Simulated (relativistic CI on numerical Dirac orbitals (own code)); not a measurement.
**One change at a time: Pa IV**

Base calculation: Dirac-Coulomb-Breit CI, separate exchange-only KLI orbitals for each configuration, QED by a radiative potential, valence Slater integrals scaled by 0.85, P86 correlation energy added to each configuration.

Configuration list (outside the closed core [Xe] 4f14 5d10 6s2): 5f2 6p6, 5f 6p6 6d, 6p6 6d2, 5f 6p6 7s, 6p6 6d 7s, 5f 6p6 7p, 6p6 7s2, 5f 6p6 5g, 6p6 6d 7p, 5f2 6p5 6d, 5f 6p6 8s, 5f 6p6 7d, 6p6 6d 6f, 6p6 7s 7p, 5f 6p6 6f, 5f 6p6 8p. Levels of other configurations are missing.

Variants: (1) Slater integrals left unscaled; (2) no correlation estimate; (3) configuration mixing switched off; (4) one mean potential for all configurations. Shifts of the energy above 5f2 6p6 3H_4, in cm⁻¹, for the lowest level and the first level of each name with at least 55 % of one term (blank where a level changes its place among those of its configuration and J or its character, or is not in the variant):

| Level | Base | Δ(1) | Δ(2) | Δ(3) | Δ(4) |
| --- | --- | --- | --- | --- | --- |
| 5f2 6p6 3H_4 | 0.0 | 0.0 | 0.0 | 0.0 | 0.0 |
| 5f2 6p6 3F_2 | 3907.1 | +372.3 | -95.4 | +652.8 | +88.1 |
| 5f2 6p6 3H_5 | 4222.8 | -28.1 | +4.4 | -24.2 | -361.1 |
| 5f2 6p6 3F_3 | 7001.5 | +310.1 | -73.6 | +531.1 | -219.6 |
| 5f2 6p6 3H_6 | 8101.1 | +29.8 | +2.8 | +0.1 | -636.7 |
| 5f2 6p6 3F_4 | 11913.6 | +348.3 | -71.9 | +587.8 | -587.9 |
| 5f 6p6 6d 3H°_4 | 12468.9 | -1069.4 | -3207.1 | +2672.5 | -2247.6 |
| 5f 6p6 6d 3F°_2 | 13410.2 | -946.3 | -3223.6 | +3324.6 | -2207.7 |
| 5f2 6p6 1D_2 | 14523.3 | +1377.7 | -229.8 | +1608.4 | +27.1 |
| 5f2 6p6 3P_0 | 15894.6 | +1926.2 | -343.1 | +2279.5 | +363.6 |
| 5f 6p6 6d 3F°_3 | 17174.5 | -721.2 | -3230.3 | +3177.3 | -2204.3 |
| 5f2 6p6 3P_1 | 17840.1 | +1844.9 | -281.0 | +1879.1 | +100.5 |
| 5f 6p6 6d 3H°_5 | 18178.5 | -903.4 | -3206.2 | +2676.4 | -2251.8 |
| 5f 6p6 6d 3G°_3 | 18411.6 | -352.8 | -3224.2 | +3546.1 | -2189.3 |

Correlation outside the listed configurations is missing or only estimated: errors of thousands of cm⁻¹ between configurations and terms are usual at this charge. Rates and lifetimes follow the computed energies and can be off by large factors. The fine structure of a lone outer electron comes out too small, for d and f at times inverted, and misplaced configurations move strength between like terms.

Ionisation energy from the two ground configurations alone: base 30.5 eV; Slater integrals left unscaled 30.63 eV; no correlation estimate 29.08 eV. The NIST ASD value (semi-empirical) is 30.9 eV.

LS names give the leading component of a level, which can be under half, so a name can repeat, a term be missing and a line seem to break the LS rules.

Run times: 5 timed runs behind this needed 1 to 2.9 s of wall time each (median 2.9 s), on one thread (processor not recorded).
